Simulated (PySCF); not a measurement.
Problem. What does the PBE0-D3(BJ)/def2-SVP structure of `[H][Co](<-[C-]#[O+])(<-[C-]#[O+])(<-[C-]#[O+])<-[C-]#[O+]` (CoH(CO)4) look like in three dimensions? (Singlet state.)

Solution. 
```xyz
10
C4HCoO4 angstrom
Co     0.0221   -0.0075    0.0672
H      0.0115    0.0021    1.5370
C      0.0393   -0.0153   -1.7212
O      0.0448   -0.0233   -2.8588
C      1.7692   -0.0035    0.3898
O      2.8753   -0.0009    0.6661
C     -0.8728    1.5001    0.3492
O     -1.4497    2.4522    0.5943
C     -0.8698   -1.5150    0.3633
O     -1.4453   -2.4656    0.6175
```

Orientation and origin are arbitrary. Atoms count from 1 in this order. Co1 (cobalt bonded to 4 C and H) is trigonal bipyramidal (τ5 = (β − α)/60° = 1.03 from the two widest angles, 179.8° and 117.7° (0 for a square pyramid, 1 for a trigonal bipyramid)). All 4 C–O bonds measure 1.138 to 1.140 Å.

Bonds between heavy atoms (Å): Co1–C3 1.789, Co1–C5 1.777, Co1–C7 1.776, Co1–C9 1.776, C3–O4 1.138, C5–O6 1.140, C7–O8 1.140, C9–O10 1.140.

The calculation used PBE0-D3(BJ)/def2-SVP geometry optimisation, gas phase in PySCF 2.14.0.

Stationary, but not proved a minimum.

Time and hardware: the PBE0-D3(BJ)/def2-SVP geometry optimisation behind this (10 atoms in its input) took 3.7 min of wall time on one thread of Intel Xeon at 2.5 GHz, with a peak memory of 0.58 GiB. The host was shared, so the time is rough.
